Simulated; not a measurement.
Db V, 101 electrons, occupied as [Rn] 5f14 6d1.

Calculated with a radial shooting solver on a logarithmic mesh with Libxc functionals: scalar-relativistic Kohn-Sham, Slater X-alpha with alpha = 0.901, spin-polarised, spherical densities, finite nucleus; open shells are filled with parallel spins first (spin-orbit coupling, left out, can overturn this in heavy ions); Fermi nuclear charge, rms radius 5.96 fm (estimated from 0.836 A^(1/3) + 0.57 fm).

Energy parts (eV):
| part | energy |
|---|---|
| total | -1078093.07 |
| kinetic | 1356633.38 |
| electron-nucleus | -2802745.78 |
| Hartree | 389179.54 |
| exchange | -21160.20 |

Orbitals (lengths in bohr, moments of r in powers of bohr; r(max) is where P^2 peaks):
orbital  occ.  eigenvalue (eV)      <r>    r(max)
1s up       1        -162025.6  0.01105  0.006210
1s down     1        -162025.6  0.01105  0.006210
2s up       1        -32084.26  0.04628   0.03875
2s down     1        -32084.22  0.04628   0.03875
2p up       3        -25183.24  0.04512   0.03470
2p down     3        -25183.21  0.04512   0.03470
3s up       1        -8486.234   0.1200    0.1109
3s down     1        -8486.227   0.1200    0.1109
3p up       3        -6622.563   0.1275    0.1173
3p down     3        -6622.556   0.1275    0.1173
3d up       5        -5330.238   0.1169   0.09659
3d down     5        -5330.220   0.1169   0.09659
4s up       1        -2366.867   0.2564    0.2456
4s down     1        -2366.842   0.2564    0.2456
4p up       3        -1760.324   0.2824    0.2694
4p down     3        -1760.300   0.2824    0.2694
4d up       5        -1266.732   0.2912    0.2716
4d down     5        -1266.704   0.2912    0.2716
4f up       7        -784.1458   0.2786    0.2301
4f down     7        -784.1218   0.2786    0.2301
5s up       1        -602.9659   0.5128    0.4938
5s down     1        -602.9168   0.5128    0.4938
5p up       3        -404.4397   0.5859    0.5574
5p down     3        -404.3973   0.5859    0.5574
5d up       5        -230.1969   0.6691    0.6167
5d down     5        -230.1422   0.6689    0.6167
5f up       7         -70.1882   0.8717    0.7123
5f down     7         -69.9554   0.8677    0.7119
6s up       1        -129.5077    1.095     1.013
6s down     1        -129.0315    1.092     1.012
6p up       3         -80.8027    1.362     1.229
6p down     3         -79.8652    1.353     1.224
6d up       1         -41.4739    1.878     1.632
6d down     0         -39.8976    1.862     1.616

The highest occupied level is 6d up at -41.474 eV. Summed over all electrons, <r^2> = 42.73 bohr^2, which gives a Langevin (diamagnetic) susceptibility term of -33.8 x 10^-6 cm^3/mol. The spin density at the nucleus is -51.26 e/bohr^3 (1s -0.24, 2s -1.74, 3s 0.66, 4s 0.44, 5s 0.78, 6s -51.16).

Cost: the run behind this took 0.38 s on one thread (processor not recorded).
